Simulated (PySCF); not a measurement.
Compound: C₄H₃F₃O₂.
Z-matrix (Å and degrees, PBE0-D3(BJ)/def2-SVP geometry), rows numbered from 1:
```
C 
O   1  1.4181
C   2  1.3308  1  115.45
O   3  1.2039  2  124.94  1    -0.02
C   3  1.4766  2  110.70  1  -179.96
F   5  1.3285  3  118.44  2    -0.95
C   5  1.3437  3  123.56  2   178.91
F   7  1.3015  5  122.45  3  -179.84
F   7  1.2942  5  125.28  3     0.04
H   1  1.0999  2  110.77  3    59.70
H   1  1.0957  2  106.18  3   179.58
H   1  1.0999  2  110.78  3   -60.59
```

The closed-shell ground state was solved at several levels (PySCF, density fitting, gas phase, non-relativistic).

```tsv
level	basis functions	total energy (Eh)	HOMO (eV)	LUMO (eV)	gap (eV)	dipole (D)
PBE/pcSseg-2	366	-603.8085	-6.51	-2.29	4.22	1.34
PBE0/pcSseg-1	168	-603.4949	-7.84	-1.37	6.47	1.45
CAM-B3LYP/def2-SVPD	219	-603.5579	-9.38	-0.43	8.95	1.59
```

Problem. What might B3LYP/pcJ-1 (273 basis functions) give for the same quantities?

Solution. Total energy -604.1706 Eh, HOMO -7.62 eV, LUMO -1.61 eV, gap 6.01 eV, dipole 1.46 D.

Problem. Over all these levels, which gives the widest orbital gap and which the narrowest?

Solution. CAM-B3LYP/def2-SVPD (range-separated hybrid) has the widest, 8.95 eV, and PBE/pcSseg-2 (GGA) the narrowest, 4.22 eV. Functional and basis both differ between the two, so the spread mixes both effects.

Problem. How far do the dipole and the HOMO energy spread over the levels?

Solution. The dipole runs from 1.34 to 1.59 D (mean 1.46 D) and the HOMO from -9.38 to -6.51 eV.

One conformer stands for the species.

Wall time of the runs with 12 atoms in the input: PBE0/pcSseg-1 NMR shielding, 19 s; B3LYP/pcJ-1 indirect spin-spin coupling, 61 s; PBE/pcSseg-2 NMR shielding, 91 s; TDDFT CAM-B3LYP/def2-SVPD, 2.9 min. They ran on one thread (processor not recorded). This isn't a like-for-like benchmark.
